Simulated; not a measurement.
**Si29H36 with surface Si-H replaced by Si-Br: computed trends**

4 gas-phase species were relaxed and their properties computed with PBE0-D3(BJ)/def2-SVP // PBE-D3(BJ)/def2-SVP. The level after // gave the geometry.

Orbital energies are measured against the vacuum level.

A: Si29H36 nanodot (65 atoms, charge 0, multiplicity 1)
B: Si29H35(Br)1 nanodot, groups spread as far apart as possible (65 atoms, charge 0, multiplicity 1)
C: Si29H34(Br)2 nanodot, groups spread as far apart as possible (65 atoms, charge 0, multiplicity 1)
D: Si29H32(Br)4 nanodot, groups spread as far apart as possible (65 atoms, charge 0, multiplicity 1)

```json
[
 {"species": "A", "HOMO (eV)": "-7.17", "LUMO (eV)": "-1.82", "HOMO–LUMO gap (eV)": "5.35", "dipole moment (D)": "0.00"},
 {"species": "B", "HOMO (eV)": "-7.17", "LUMO (eV)": "-1.96", "HOMO–LUMO gap (eV)": "5.21", "dipole moment (D)": "1.57"},
 {"species": "C", "HOMO (eV)": "-7.17", "LUMO (eV)": "-2.10", "HOMO–LUMO gap (eV)": "5.08", "dipole moment (D)": "1.33"},
 {"species": "D", "HOMO (eV)": "-7.28", "LUMO (eV)": "-2.20", "HOMO–LUMO gap (eV)": "5.08", "dipole moment (D)": "0.00"}
]
```

The HOMO runs from -7.28 eV (D) to -7.17 eV (A), a spread of 0.11 eV. The LUMO runs from -2.20 eV (D) to -1.82 eV (A), a spread of 0.38 eV. The HOMO–LUMO gap runs from 5.08 eV (D) to 5.35 eV (A), a spread of 0.27 eV. The dipole moment runs from 0.00 D (A) to 1.57 D (B), a spread of 1.57 D.

PBE-D3(BJ)/def2-SVP minus the first level at the same geometries, species by species (eV):

```
species  HOMO–LUMO gap
-------  -------------
A                -1.57
B                -1.60
C                -1.61
D                -1.62
```

The mean shift of the HOMO–LUMO gap is -1.60 eV.

Limits: lone species in the gas phase, one start for each with no search for lower structures at the DFT level, no frequency check at the DFT level, no zero-point, thermal or spin–orbit terms unless named. Members left out of the table because their bonds changed, their electronic state was unstable or doubtful, or their runs didn't finish: 3.

Codes: unnamed code.
